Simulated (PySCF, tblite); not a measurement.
Isomers of C4H12Si3. Calculated harmonic vibrations of the isolated species, GFN2-xTB (tblite), most abundant isotopes, no scaling. This tight-binding method is rough: wavenumbers can miss measured ones by several per cent, in bad cases by 10 to 20. Modes of hydrogen on silicon can be 10 to 20 % off. One conformer each.

Electronic energies: PBE0/pcSseg-1 single points on the GFN2-xTB geometries (PySCF, gas phase).

```json
{"SMILES": "C=C[SiH2]/C([SiH3])=C\\[SiH3]", "electronic energy, lowest = 0 (kJ/mol)": "175.1"}
{"SMILES": "C=C[C@H]1[SiH2][C@H]([SiH3])[SiH2]1", "electronic energy, lowest = 0 (kJ/mol)": "70.5"}
{"SMILES": "CC1=C[Si@H]([SiH3])C[SiH2]1", "electronic energy, lowest = 0 (kJ/mol)": "0.0"}
{"SMILES": "C#C[SiH2]C[SiH2]C[SiH3]", "electronic energy, lowest = 0 (kJ/mol)": "130.9"}
{"SMILES": "C#C[SiH2][SiH2][C@@H](C)[SiH3]", "electronic energy, lowest = 0 (kJ/mol)": "184.5"}
```

How do GFN2-xTB zero-point energies change the relative energies?

```tsv
SMILES	ZPE (kJ/mol)	of it from modes above 1550 cm⁻¹	electronic (kJ/mol)	with ZPE, lowest = 0 (kJ/mol)	lowest mode (cm⁻¹)	rings
CC1=C[Si@H]([SiH3])C[SiH2]1	352.4	196.2	0.0	0.0	2i	1
C=C[C@H]1[SiH2][C@H]([SiH3])[SiH2]1	344.6	194.2	70.5	62.7	25	1
C#C[SiH2]C[SiH2]C[SiH3]	337.5	197.1	130.9	116.0	24	0
C=C[SiH2]/C([SiH3])=C\[SiH3]	332.5	198.8	175.1	155.2	18	0
C#C[SiH2][SiH2][C@@H](C)[SiH3]	340.5	196.6	184.5	172.7	7i	0
```

The zero-point energies span 19.9 kJ/mol, from `C=C[SiH2]/C([SiH3])=C\[SiH3]` to `CC1=C[Si@H]([SiH3])C[SiH2]1`. Slightly imaginary modes are left out of the zero-point energy: `CC1=C[Si@H]([SiH3])C[SiH2]1` 2.1i cm⁻¹ and `C#C[SiH2][SiH2][C@@H](C)[SiH3]` 7.0i cm⁻¹. The order is unchanged.

And how do the electronic energies of GFN2-xTB itself compare?

`CC1=C[Si@H]([SiH3])C[SiH2]1` 0.0; `C=C[C@H]1[SiH2][C@H]([SiH3])[SiH2]1` 44.4; `C#C[SiH2]C[SiH2]C[SiH3]` 101.8; `C=C[SiH2]/C([SiH3])=C\[SiH3]` 95.0; `C#C[SiH2][SiH2][C@@H](C)[SiH3]` 113.8 kJ/mol, lowest = 0. Against the energies above, taken from the same isomer `CC1=C[Si@H]([SiH3])C[SiH2]1`, the largest difference is 80.1 kJ/mol.

Wall-clock times with 19 atoms in the input: PBE0/pcSseg-1 NMR shielding in PySCF (5 runs), 38 to 98 s each. They ran on one thread of various Arm Neoverse and Intel Xeon processors. The times give a sense of scale. The hosts were shared, so the times are rough.
